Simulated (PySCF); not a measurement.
## Core-level binding energies of 2-(ethylthio)butane

Compound: 2-(ethylthio)butane, C6H14S.
Z-matrix (Å and degrees, PBE0-D3(BJ)/def2-SVP geometry), rows numbered from 1:
```
C 
C   1  1.5174
S   2  1.8152  1  114.40
C   3  1.8335  2  100.97  1   -76.72
C   4  1.5200  3  111.08  2   -81.84
C   4  1.5277  3  108.75  2   154.07
C   6  1.5193  4  114.48  3   -67.59
H   1  1.1022  2  110.79  3  -178.94
H   1  1.0998  2  110.82  3   -58.57
H   1  1.1009  2  111.57  3    61.34
H   2  1.1012  1  110.75  3   117.78
H   2  1.1024  1  111.56  3  -124.07
H   4  1.1040  3  106.62  2    37.55
H   5  1.1029  4  110.71  3   177.07
H   5  1.1002  4  111.70  3    57.00
H   5  1.1007  4  110.52  3   -62.90
H   6  1.1050  4  108.69  3    56.21
H   6  1.1041  4  107.53  3   170.13
H   7  1.0999  6  110.91  4    58.31
H   7  1.1003  6  111.24  4   178.93
H   7  1.1021  6  111.02  4   -61.21
```

Method used: PySCF 2.14.0, delta-SCF UKS SCAN, pcX-2 on the ionised atom, pcseg-1 elsewhere, spin-free X2C. Each binding energy is the total energy of the core-ionised species, with the hole localised on one atom, minus that of the ground state; both are solved self-consistently, so orbital relaxation is included.

Task: What binding energy does each computed site have?

Result: 
```tsv
atom(s)	bonded to	level	binding energy (eV)	above the level's lowest (eV)	count
C1	C and 3 H	C 1s	290.62	+0.26	1
C2	S, C and 2 H	C 1s	291.02	+0.66	1
S3	2 C	S 1s	2476.26	0.00	1
C4	S, 2 C and H	C 1s	290.88	+0.52	1
C5	C and 3 H	C 1s	290.48	+0.12	1
C6	2 C and 2 H	C 1s	290.52	+0.16	1
C7	C and 3 H	C 1s	290.36	0.00	1
```

The listed C 1s values span 0.66 eV, from C7 (bonded to C and 3 H) to C2 (bonded to S, C and 2 H). The widest gap between neighbouring values is 0.26 eV, between 290.62 and 290.88 eV. Summing the Pauling electronegativity differences to the bonded atoms, each weighted by its formal bond order, gives -1.05 for the lowest site and -0.67 for the highest; the largest sum, -0.32, belongs to C4, 0.14 eV below the top. The values 290.48 and 290.52 eV lie too close for their order to be trusted.

Task: What is the longest wavelength that can ionise C 1s of C4 vertically?

Result: λ = hc/E = 12398.42 eV Å / 290.88 eV = 42.624 Å.

Task: Express the binding energy of C 1s of C4 in atomic units and per mole.

Result: 290.88 eV = 10.6896 Eh = 28066 kJ/mol.

Not every level is listed. Geometry: PBE0-D3(BJ)/def2-SVP, one conformer, isolated molecule.

On one thread, Arm Neoverse V2, no GPU, shared host, this took 2.1 min of wall time.
